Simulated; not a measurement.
Results of a calculation; reference values are marked as such.
All-electron atom: Db+ in [Rn] 5f14 6d2 7s2. Level of theory: Dirac Kohn-Sham, PBE, spin-unpolarised, spherical densities, finite nucleus; open shells are shared between the two j in proportion to 2j + 1; Fermi nuclear charge, rms radius 5.96 fm (estimated from 0.836 A^(1/3) + 0.57 fm) (a radial shooting solver on a logarithmic mesh with Libxc functionals).

Spin-orbit splittings of the eigenvalues, e(l+1/2) - e(l-1/2), with zeta = 2 splitting/(2l+1) and mean radii in bohr:

shell  occ.  splitting (eV)  zeta (eV)  <r> j=l-1/2  <r> j=l+1/2
2p        6            7571       5048      0.03592      0.04810
3p        6            1803       1202       0.1111       0.1328
3d       10           331.9      132.8       0.1136       0.1197
4p        6           500.1      333.4       0.2531       0.2937
4d       10           85.91      34.36       0.2861       0.2974
4f       14           24.53      7.009       0.2781       0.2834
5p        6           135.1      90.07       0.5285       0.6119
5d       10           19.69      7.874       0.6599       0.6872
5f       14           3.335     0.9529       0.8873       0.9136
6p        6           22.77      15.18        1.219        1.483
6d        2           1.346     0.5385        2.200        2.363

Cost: the calculation behind this needed 0.21 s of wall time on one thread (processor not recorded).
